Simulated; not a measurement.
Isolated molecules relaxed with PBE0-D4/def2-TZVP; ΔE leaves out vibrations. CCSD(T)/CBS adds triple-zeta CCSD(T) − MP2 to the extrapolated MP2 energy (def2 sets, frozen cores). This one scheme is used for every species. DFT in def2-TZVPP. B3LYP here is the variant with VWN-RPA as its local correlation; programs differ in this. For Ge outer-core shells are correlated without core-valence functions, which leaves a few kJ/mol of doubt a bond. Scalar relativity is left out up to krypton. Each species was taken in one conformer, which may not be the lowest.

Consider the formal exchange of groups at a Ge–O bond: `[OH][GeH2][F]` + `CCCl` → `C[CH](Cl)[GeH2][F]` + H₂O.

```tsv
level	ΔE (kJ/mol)	difference from CCSD(T)/CBS
ωB97M-V	56.4	7.4
B2PLYP	64.4	15.4
PBE	57.1	8.1
PBE0	58.2	9.2
B3LYP	67.8	18.8
CCSD/def2-TZVPP	58.4	9.4
HF/def2-QZVPP	83.1	34.1
MP2/def2-QZVPP	50.4	1.4
HF/CBS(def2)	83.2	34.2
MP2/CBS(def2)	47.2	-1.8
CCSD(T)/CBS	49.0	0
```

Largest T1 diagnostic among the species: 0.012.

The D4 term adds −10.1 kJ/mol with B3LYP and −5.6 kJ/mol with PBE0; it sums over pairs of atoms, weighted by their polarisabilities, and B3LYP, whose exchange is more repulsive, gets the larger term. In def2-TZVPP, CCSD(T) changes the Hartree–Fock value by −26.5 kJ/mol (the triples alone add −3.0 kJ/mol) and MP2 changes it by −28.3 kJ/mol.

CCSD(T)/CBS has its own doubt, a few kJ/mol and more with outer-core shells, so smaller differences from it don't rank the levels.

Wall-clock times of runs on species here (3 to 11 atoms): PBE0-D4/def2-TZVPP single point (4 runs), 0.2 to 6.5 s each; PBE0-D4/def2-TZVP vibrational analysis (3 runs), 0.8 to 66 s each. They ran on 2 threads of AMD EPYC 7R13 or Arm Neoverse V1 (where recorded). Some hosts were shared, so the times are rough. The program was a development build.
